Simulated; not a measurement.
Reaction (ligand exchange at the Si–F bond): `CC[SiH2]F` + NH₃ → `CC[SiH2]N` + H–F

Computed with an electronic-structure code on PBE0-D4/def2-TZVP structures; ΔE is electronic, products minus reactants. CCSD(T)/CBS adds triple-zeta CCSD(T) − MP2 to the extrapolated MP2 energy (def2 sets, frozen cores). This one scheme is used for every species. Functionals use def2-TZVPP. One conformer a species, not always the lowest.

**Question.** Is it downhill or uphill in electronic energy at CCSD(T)/CBS, and by how much? (Estimate.)

**Answer.** The program gave: Uphill: ΔE = +89.6 kJ/mol.

**Question.** What do these levels give: r2SCANh-D4, r2SCAN0-D4, BHLYP-D4, CAM-B3LYP-D4, ωB97M-V, r2SCAN0, CAM-B3LYP, HF/def2-SVP, CCSD/def2-SVP, CCSD/def2-TZVPP, CCSD(T)/def2-TZVPP, MP2/def2-QZVPP? (An estimate is asked.)

**Answer.** The calculation gave: r2SCANh-D4 93.8, r2SCAN0-D4 92.3, BHLYP-D4 96.0, CAM-B3LYP-D4 96.0, ωB97M-V 92.5, r2SCAN0 93.4, CAM-B3LYP 99.1, HF/def2-SVP 98.1, CCSD/def2-SVP 91.9, CCSD/def2-TZVPP 91.9, CCSD(T)/def2-TZVPP 90.1, MP2/def2-QZVPP 88.2 kJ/mol.

Largest T1 diagnostic among the species: 0.010.

Leaving LDA and LC-ωPBE aside and taking each functional with its dispersion term where it has one, the values, not all of them listed here, spread over 15.4 kJ/mol, from revPBE-D4 to B97M-V. LDA lies −7.7 kJ/mol from PBE without D4. In def2-TZVPP, CCSD(T) changes the Hartree–Fock value by −14.7 kJ/mol (the triples alone add −1.8 kJ/mol) and MP2 changes it by −16.8 kJ/mol.

Wall times of runs on species here (2 to 13 atoms): revPBE-D4/def2-TZVPP single point (4 runs), 0.15 to 2.1 s each on 2 to 4 threads; PBE0-D4/def2-TZVP vibrational analysis (4 runs), 1.2 s to 2.2 min each on 2 to 4 threads, plus one NVIDIA H100 GPU for one of the runs. They ran on AMD EPYC 7R13 or Arm Neoverse V1 (where recorded). Some hosts and some GPUs were shared, so the times are rough. The program was a development build.
